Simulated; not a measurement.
The nuclear charge of neutral curium is varied continuously with 96 electrons held in [Rn] 5f7 6d1 7s2. All-electron calculation, Dirac Kohn-Sham, PBE, spin-unpolarised, spherical densities, finite nucleus; open shells fill j = l - 1/2 first; Fermi nuclear charge, rms radius 5.8153 fm. Program: a radial shooting solver on a logarithmic mesh with Libxc functionals. By the Hellmann-Feynman theorem dE/dZ = E(electron-nucleus)/Z, the electronic potential at the nucleus (averaged over a nucleus of fixed radius).

Z,E (hartree),E(electron-nucleus)/Z (hartree),HOMO,e(HOMO) (eV),<r> HOMO (bohr)
95.8,-31169.6446,-847.705,6d3/2,-0.965,3.329
95.9,-31254.4965,-849.332,6d3/2,-1.584,3.195
96,-31339.5111,-850.961,6d3/2,-2.241,3.086
96.1,-31424.6887,-852.591,6d3/2,-2.930,2.993
96.2,-31510.0294,-854.223,6d3/2,-3.650,2.912
96.3,-31595.5334,-855.857,6d3/2,-4.398,2.841
96.4,-31681.2009,-857.494,6d3/2,-5.171,2.778
96.5,-31767.0321,-859.132,6d3/2,-5.970,2.720
96.6,-31853.0273,-860.773,6d3/2,-6.791,2.667
96.7,-31939.1867,-862.416,6d3/2,-7.635,2.619
96.8,-32025.5106,-864.061,6d3/2,-8.500,2.574
96.9,-32111.9991,-865.709,6d3/2,-9.386,2.533
97,-32198.6524,-867.359,6d3/2,-10.291,2.494

The central difference of E at Z = 96 is -850.961 hartree, to compare with the third column; the second derivative is -16.3 hartree.

Time and hardware: 13 timed runs behind this needed 0.16 to 0.17 s of wall time each (median 0.17 s), on one thread (processor not recorded).
